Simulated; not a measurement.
Input for the program:
Input:
```yaml
crystal:
  periodic: [false, false, false]
  atoms:
    - {symbol: N, position_ang: [-0.00000000, -0.00000000, -0.69049312]}
    - {symbol: O, position_ang: [0.00000000, 0.00000000, 0.60418148]}
basis:
  gaussian:
    orbitals: STO-3G
total_charge: -1
correlation: {method: sc_nevpt2, electrons: all, active_space: {window: {electrons: 4, orbitals: 4}}}
magnetization: {spin_polarized: false, initial_magnetization: 2}
```

Q: Give the number of basis functions at the level SC-NEVPT2/STO-3G, CASSCF(4,4).

A: 10

Q: What is the computed total energy (SC-NEVPT2/STO-3G, CASSCF(4,4))?

A: -127.402570 Ha

A gas-phase anion may not be bound at this level; its values then depend on the basis.
